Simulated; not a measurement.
Consider the ligand exchange at a B–C bond: `CCB(N)Br` + CH₃OH → `COB(N)Br` + ethane.

Gas-phase electronic energies from the program, PBE0-D4/def2-TZVP geometries. CCSD(T)/CBS is the MP2 limit (def2-TZVPP, def2-QZVPP) plus CCSD(T) − MP2 in def2-TZVPP, frozen cores. This one scheme is used for every species. DFT in def2-TZVPP. For Br outer-core shells are correlated without core-valence functions, which leaves a few kJ/mol of doubt a bond. Scalar relativity is left out up to krypton. One conformer a species, not always the lowest.

```json
{"species": "`CCB(N)Br`", "PBE0-D4 energy (Eh)": "-2733.85857"}
{"species": "CH₃OH", "PBE0-D4 energy (Eh)": "-115.64111"}
{"species": "`COB(N)Br`", "PBE0-D4 energy (Eh)": "-2769.78878"}
{"species": "`CC`", "PBE0-D4 energy (Eh)": "-79.75426"}
```

Work out ΔE.

ΔE = (-2769.78878) + (-79.75426) − (-2733.85857) − (-115.64111) = -0.04336 Eh = -27.2 kcal/mol. CCSD(T)/CBS gives -27.3 kcal/mol.

Largest T1 diagnostic among the species: 0.010.

In def2-TZVPP, CCSD(T) changes the Hartree–Fock value by +3.5 kcal/mol (the triples alone add +0.3 kcal/mol) and MP2 changes it by +3.5 kcal/mol.

Wall times of runs on species here (6 to 12 atoms): PBE0-D4/def2-TZVPP single point (4 runs), 0.65 to 4.9 s each on 2 to 4 threads; CCSD(T)/def2-QZVPP single point (2 runs), 87 s to 4.8 min each on 2 threads. They ran on AMD EPYC 7R13 or Arm Neoverse V2 (where recorded). Some hosts were shared, and the program was a development build.
